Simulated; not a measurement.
Te+, configuration [Kr] 4d10 5s1 5p4 (not the ground configuration). Calculated with a radial shooting solver on a logarithmic mesh with Libxc functionals: scalar-relativistic Kohn-Sham, TASK exchange with Perdew-Wang LDA correlation, spin-polarised, spherical densities, finite nucleus; open shells are filled with parallel spins first (spin-orbit coupling, left out, can overturn this in heavy ions); meta-GGA in the generalised Kohn-Sham scheme; Fermi nuclear charge, rms radius 4.7423 fm.

Radial electron density D(r) = 4 pi r^2 rho(r):

r (bohr)  D(r) (e/bohr)   spin D(r)
0.001291          2.823    0.000810
0.001491          3.610     0.00103
0.001721          4.600     0.00132
0.001988          5.839     0.00167
0.002296          7.381     0.00210
0.002652          9.283     0.00264
0.003062          11.61     0.00329
0.003537          14.42     0.00407
0.004084          17.78     0.00500
0.004717          21.73     0.00608
0.005448          26.29     0.00730
0.006291          31.43     0.00866
0.007266          37.08      0.0101
0.008391          43.08      0.0116
0.009769          49.51      0.0131
0.01128           55.33      0.0144
0.01303           60.46      0.0155
0.01505           64.43      0.0163
0.01738           66.82      0.0168
0.02007           67.39      0.0173
0.02318           66.17      0.0181
0.02677           63.66      0.0200
0.03091           60.76      0.0239
0.0357            58.78      0.0309
0.04123           59.01      0.0412
0.04762           62.35      0.0544
0.05499           68.70      0.0676
0.06351           76.64      0.0763
0.07335           83.65      0.0743
0.08471           86.92      0.0572
0.09783           84.67      0.0260
0.113             77.46    -0.00914
0.1305            68.46     -0.0295
0.1507            62.13     -0.0155
0.174             61.65      0.0378
0.201             66.40       0.109
0.2321            71.68       0.154
0.2681            71.49       0.136
0.3096            62.76      0.0629
0.3575            47.85    0.000560
0.4129            33.10      0.0292
0.4768            24.35       0.166
0.5507            22.98       0.315
0.636             25.45       0.335
0.7345            26.82       0.172
0.8483            24.47     -0.0508
0.9875            18.76     -0.0987
1.14              12.77       0.192
1.317             8.134       0.764
1.521             5.390        1.40
1.757             4.041        1.83
2.029             3.307        1.87
2.343             2.659        1.56
2.706             1.935        1.07
3.125             1.218       0.605
3.609            0.6450       0.270
4.168            0.2804      0.0895
4.814           0.09915      0.0194
5.559           0.02864     0.00150
6.42           0.006677   -0.000709
7.414          0.001215   -0.000334
8.563         0.0001663  -0.0000738

D(r) has 4 maxima, at r = 0.0194, 0.0861, 0.249, 0.723 bohr, and minima at 0.0381, 0.163, 0.529 bohr, inside which lie 1.99, 11.15, 28.97 electrons.

Time and hardware: the calculation behind this took 0.3 s of wall time on one thread (processor not recorded).
